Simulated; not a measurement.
Relaxation of C₂H₈AlNSi (13 atoms, charge 0, multiplicity 1), to a largest force component of 0.015 eV/Å in at most 40 steps.

Level of theory: RKS PBE-D4/STO-3G.

```xyz
13
Properties=species:S:1:pos:R:3:forces:R:3
Al -1.621 1.130 -1.262 0.00 3.47 -0.54
C -0.839 0.379 0.358 -1.75 -2.84 -1.91
N -1.195 1.242 1.460 -1.60 3.24 1.14
C -0.479 0.933 2.732 4.78 -2.48 -2.91
Si 0.169 2.452 1.885 -1.49 -1.22 0.10
H -2.681 2.408 -1.068 1.13 -2.25 -0.32
H -0.728 1.297 -2.574 -0.90 -0.73 0.95
H 0.226 0.282 0.229 1.52 -0.74 -0.30
H -1.292 -0.666 0.543 0.83 1.01 -0.10
H 0.223 -0.006 2.597 -1.43 1.59 1.15
H -1.030 1.033 3.605 -1.66 -0.08 2.76
H 1.243 2.321 0.930 0.38 0.29 0.07
H -0.431 3.681 2.311 0.19 0.73 -0.09
```

Problem. Where does it end, and by what steps?

Solution. The run ended unconverged. Limits of this set-up: minimal basis. After 39 steps the energy has fallen by 2.147 eV; H7 moved furthest, 3.12 Å. Joined: Al1–N3.

```json
{"step": "0", "energy less start (eV)": "0.0000", "largest force component (eV/Å)": "4.783", "accepted": "yes"}
{"step": "2", "energy less start (eV)": "-1.2967", "largest force component (eV/Å)": "0.398", "accepted": "yes"}
{"step": "4", "energy less start (eV)": "-1.3327", "largest force component (eV/Å)": "0.124", "accepted": "yes"}
{"step": "6", "energy less start (eV)": "-1.3406", "largest force component (eV/Å)": "0.204", "accepted": "yes"}
{"step": "8", "energy less start (eV)": "-1.3587", "largest force component (eV/Å)": "0.080", "accepted": "yes"}
{"step": "10", "energy less start (eV)": "-1.3634", "largest force component (eV/Å)": "0.259", "accepted": "yes"}
{"step": "12", "energy less start (eV)": "-1.3753", "largest force component (eV/Å)": "0.178", "accepted": "yes"}
{"step": "14", "energy less start (eV)": "-1.3797", "largest force component (eV/Å)": "0.230", "accepted": "yes"}
{"step": "16", "energy less start (eV)": "-1.3852", "largest force component (eV/Å)": "0.079", "accepted": "yes"}
{"step": "18", "energy less start (eV)": "-1.3864", "largest force component (eV/Å)": "0.165", "accepted": "yes"}
{"step": "20", "energy less start (eV)": "-1.3886", "largest force component (eV/Å)": "0.039", "accepted": "yes"}
{"step": "22", "energy less start (eV)": "-1.3902", "largest force component (eV/Å)": "0.070", "accepted": "yes"}
{"step": "24", "energy less start (eV)": "-1.3919", "largest force component (eV/Å)": "0.068", "accepted": "yes"}
{"step": "26", "energy less start (eV)": "-1.3941", "largest force component (eV/Å)": "0.174", "accepted": "yes"}
{"step": "28", "energy less start (eV)": "-1.4000", "largest force component (eV/Å)": "0.147", "accepted": "yes"}
{"step": "30", "energy less start (eV)": "-1.4255", "largest force component (eV/Å)": "0.400", "accepted": "yes"}
{"step": "32", "energy less start (eV)": "-1.6290", "largest force component (eV/Å)": "0.712", "accepted": "yes"}
{"step": "34", "energy less start (eV)": "-1.8929", "largest force component (eV/Å)": "1.465", "accepted": "yes"}
{"step": "36", "energy less start (eV)": "-2.0654", "largest force component (eV/Å)": "0.441", "accepted": "yes"}
{"step": "38", "energy less start (eV)": "-2.1341", "largest force component (eV/Å)": "0.226", "accepted": "yes"}
{"step": "39", "energy less start (eV)": "-2.1474", "largest force component (eV/Å)": "0.183", "accepted": "yes"}
```

```xyz
13
Properties=species:S:1:pos:R:3
Al -1.727 1.200 -0.783
C -0.086 0.418 -0.169
N -0.759 1.368 0.888
C -0.900 0.925 2.367
Si 0.089 2.457 2.057
H -1.660 2.510 -1.545
H -2.991 0.381 -0.631
H 0.952 0.742 -0.391
H -0.070 -0.611 0.255
H -0.391 -0.027 2.620
H -1.940 0.962 2.748
H 1.544 2.383 2.103
H -0.496 3.780 2.226
```

Run time: 2.2 min on 1 thread of Arm Neoverse V1, with other jobs on the host, peak memory 0.15 GiB.
